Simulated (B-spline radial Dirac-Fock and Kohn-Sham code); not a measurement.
**X-ray lines that fill the 3p3/2 vacancy in Rf⁺**

System: rutherfordium as Rf⁺, [Rn] 5f14 6d1 7s2 (predicted ground configuration).

Calculated with a B-spline atomic structure program, using independent-particle radiative and Coulomb Auger rates from relativistic LDA hole-state orbitals, with Dirac-Fock energies.

```
      line  multipole  energy (eV)  rate (s⁻¹)  share (%)
     M3-M4         E1        702.6    3.15e+11     0.0709
     M3-M5         E1       1015.3    9.31e+12       2.10
     M3-N1         E1       3761.7    7.28e+13       16.4
     M3-N2         E2       3978.5    2.83e+11     0.0636
     M3-N3         E2       4451.7    2.47e+11     0.0555
     M3-N4         E1       4788.8    3.20e+13       7.20
Mγ (M3-N5)         E1       4870.8    2.31e+14       52.0
     M3-N6         E2       5315.8    7.55e+11      0.170
     M3-N7         E2       5338.5    4.50e+12       1.01
     M3-O1         E1       5484.6    1.98e+13       4.45
     M3-O2         E2       5577.7    7.11e+10     0.0160
     M3-O3         E2       5702.0    7.64e+10     0.0172
     M3-O4         E1       5838.8    7.96e+12       1.79
     M3-O5         E1       5857.3    5.92e+13       13.3
     M3-P1         E1       5949.5    4.11e+12      0.925
     M3-O6         E2       6012.9    7.55e+10     0.0170
     M3-O7         E2       6015.8    4.56e+11      0.103
     M3-Q1         E1       6031.4    5.89e+11      0.132
     M3-P5         E1       6032.9    4.74e+11      0.107
```

The listed lines hold 100.0 % of the radiative rate. The radiative width is 0.292 eV in the length form and 0.292 eV in the velocity form; the two differ because the transition energies are not eigenvalue differences of the potential that gave the orbitals.
